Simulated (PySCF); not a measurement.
CH₃Cl₃F₂GeSi, SMILES F[SiH](F)[CH2][Ge]([Cl])([Cl])[Cl] (PBE0/def2-SVP optimised geometry):

```
11

Si    -0.303     0.234     0.000
F     -0.810    -0.443     1.374
F     -0.837     1.754     0.000
C     -1.104    -0.681    -1.411
Ge    -0.187    -0.555    -3.106
Cl     0.602     1.417    -3.392
Cl    -1.487    -1.000    -4.747
Cl     1.458    -1.925    -3.156
H      1.173     0.234     0.000
H     -2.128    -0.298    -1.556
H     -1.173    -1.754    -1.167
```

Calculation: PBE0/def2-TZVP run with PySCF.

### Question
What are the frontier orbital energies and the dipole moment?

### Answer
HOMO-2 -9.65 eV, HOMO-1 -9.48 eV, HOMO -9.45 eV, LUMO -1.60 eV, LUMO+1 -0.11 eV; dipole moment 1.28 D.

On the same geometry PBE/def2-TZVP run with PySCF gives HOMO-2 -8.20 eV, HOMO-1 -8.10 eV, HOMO -7.99 eV, LUMO -2.57 eV, LUMO+1 -0.99 eV; dipole moment 1.25 D.

Meta-Löwdin charges at PBE0/def2-TZVP: Si1 1.34, F2 -0.50, F3 -0.49, C4 -0.72, Ge5 0.95, Cl6 -0.27, Cl7 -0.27, Cl8 -0.27, H9 -0.11, H10 0.17, H11 0.17.
